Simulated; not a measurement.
Po56+, configuration [Ar] 3d10.

All-electron calculation, Dirac Kohn-Sham, PBE, spin-unpolarised, spherical densities, finite nucleus; Fermi nuclear charge, rms radius 5.5628 fm. Program: a radial shooting solver on a logarithmic mesh with Libxc functionals.

Energy parts (eV):
total: -536016.10
kinetic: 637941.15
electron-nucleus: -1254687.08
Hartree: 88407.15
exchange-correlation: -7677.32

Orbitals (lengths in bohr, moments of r in powers of bohr):
| orbital | occ. | eigenvalue (eV) | <r^4> | <r> | small-component weight |
|---|---|---|---|---|---|
| 1s1/2 | 2 | -96356.82 | 3.136e-07 | 0.01554 | 1.03e-01 |
| 2s1/2 | 2 | -20018.48 | 0.00004395 | 0.06452 | 2.40e-02 |
| 2p1/2 | 2 | -19395.42 | 0.00002567 | 0.05276 | 2.41e-02 |
| 2p3/2 | 4 | -16924.33 | 0.00004248 | 0.06187 | 2.11e-02 |
| 3s1/2 | 2 | -7131.934 | 0.001446 | 0.1646 | 8.47e-03 |
| 3p1/2 | 2 | -6857.017 | 0.001230 | 0.1550 | 8.40e-03 |
| 3p3/2 | 4 | -6273.871 | 0.001734 | 0.1703 | 7.58e-03 |
| 3d3/2 | 4 | -5837.635 | 0.001088 | 0.1471 | 7.41e-03 |
| 3d5/2 | 6 | -5711.985 | 0.001204 | 0.1517 | 7.19e-03 |
| 4s1/2 | 0 | -3572.930 | 0.01910 | 0.3229 | 3.96e-03 |
| 4p1/2 | 0 | -3453.688 | 0.01838 | 0.3172 | 3.89e-03 |
| 4p3/2 | 0 | -3247.364 | 0.02348 | 0.3381 | 3.63e-03 |

The highest occupied level is 3d5/2 at -5712.0 eV. For comparison, the ionisation energy in NIST's Atomic Spectra Database is 5785 eV (theoretical). In exact Kohn-Sham theory the highest level is minus the ionisation energy; the functional's error, spin-orbit coupling or QED terms that a run lacks, the filling of open shells and the uncertainty of a tabulated value can all part the two. Summed over all electrons, <r^2> = 0.5499 bohr^2, which gives a Langevin (diamagnetic) susceptibility term of -0.435 x 10^-6 cm^3/mol.

Cost: the calculation behind this took 0.08 s of wall time on one thread (processor not recorded).
